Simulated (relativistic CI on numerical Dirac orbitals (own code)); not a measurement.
**One change at a time: Fr⁸⁴⁺**

Base calculation: Dirac-Coulomb-Breit CI, orbitals from a KLI potential per configuration, QED by a radiative potential, unscaled Slater integrals.

Configuration list (outside the closed core 1s2): 2s, 2p, 3s, 3p, 3d, 4s, 4p, 4d, 4f, 5s, 5p, 5d, 5f, 5g. Levels of other configurations are missing.

The lowest level and the first level of each name with at least 55 % of one term (blank where a level has no safe partner in the second run):

| Level | Base (eV) | Shift (eV) |
| --- | --- | --- |
| 2s 2S_1/2 | 0.0 | 0.0 |
| 2p 2P°_1/2 | 258.1 | +0.5 |
| 2p 2P°_3/2 | 3450.0 | +0.3 |
| 3s 2S_1/2 | 16355.7 | -0.3 |
| 3p 2P°_1/2 | 16423.5 | -0.2 |
| 3p 2P°_3/2 | 17377.3 | -0.2 |
| 3d 2D_3/2 | 17388.9 | -0.4 |
| 3d 2D_5/2 | 17639.5 | -0.4 |
| 4s 2S_1/2 | 21912.1 | -0.4 |
| 4p 2P°_1/2 | 21939.1 | -0.3 |
| 4p 2P°_3/2 | 22337.4 | -0.3 |
| 4d 2D_3/2 | 22342.5 | -0.4 |
| 4f 2F°_5/2 | 22449.1 | -0.4 |
| 4d 2D_5/2 | 22449.1 | -0.4 |

At this charge energies of transitions that change n are usually good to better than 1 %, and those within a shell (Δn = 0) to a few per cent.

**Question.** One thing was changed in a second run, which moved the levels as shown. Which?
A. configuration mixing switched off
B. Breit term removed
C. QED terms removed
D. valence Slater integrals scaled by 0.9
E. one mean potential for all configurations

**Answer.** E. One mean potential for all configurations. One potential for all configurations removes the relaxation of the orbitals, which moves whole configurations and changes the integrals a little.

Cost: of two timed runs behind this, the shorter needed 0.94 s of wall time and the longer 1.3 s, on one thread (processor not recorded).
